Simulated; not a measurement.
The numbers below are computed, except where a source is named.
Task: No2+, 100 electrons, occupied as [Xe] 4f14 5d10 5f14 6s1 6p6 7p1 (not the ground configuration). Code: a radial shooting solver on a logarithmic mesh with Libxc functionals. Model: scalar-relativistic Kohn-Sham, r2SCAN, spin-unpolarised, spherical densities, finite nucleus; meta-GGA in the generalised Kohn-Sham scheme; Fermi nuclear charge, rms radius 5.9 fm (estimated from 0.836 A^(1/3) + 0.57 fm). Some entries of the table are withheld. Estimate them.

orbital  occ.  eigenvalue (eV)  <1/r> (bohr^-1)  r(max) (bohr)
1s          2        -150119.2            149.8       0.006631
2s          2        -29306.38            35.42        0.04083
2p          6        -23330.25            27.63        0.03612
3s          2        -7665.668            12.90         0.1165
3p          6        -6040.258            10.76         0.1220
3d         10        -4847.470            9.830            (1)
4s          2        -2088.030            5.650         0.2584
4p          6        -1558.251            4.822         0.2812
4d         10        -1101.323              (2)         0.2838
4f         14        -645.9139            3.995         0.2425
5s          2        -500.5758            2.610         0.5250
5p          6        -330.9782            2.208         0.5891
5d         10        -172.8650            1.861            (3)
6s          1         -87.7744            1.110          1.098
6p          6              (4)           0.8545          1.338
5f         14         -28.8750            1.310         0.7816
7s          0         -18.5784           0.4097          2.732
6d          0         -16.6449              (5)          1.898
7p          1         -12.2609           0.3037          3.671

Result: 
(1) 3d r(max) (bohr): 0.1005
(2) 4d <1/r> (bohr^-1): 4.341
(3) 5d r(max) (bohr): 0.6545
(4) 6p eigenvalue (eV): -48.1174
(5) 6d <1/r> (bohr^-1): 0.5319

The run behind this took 0.17 s on one thread (processor not recorded).
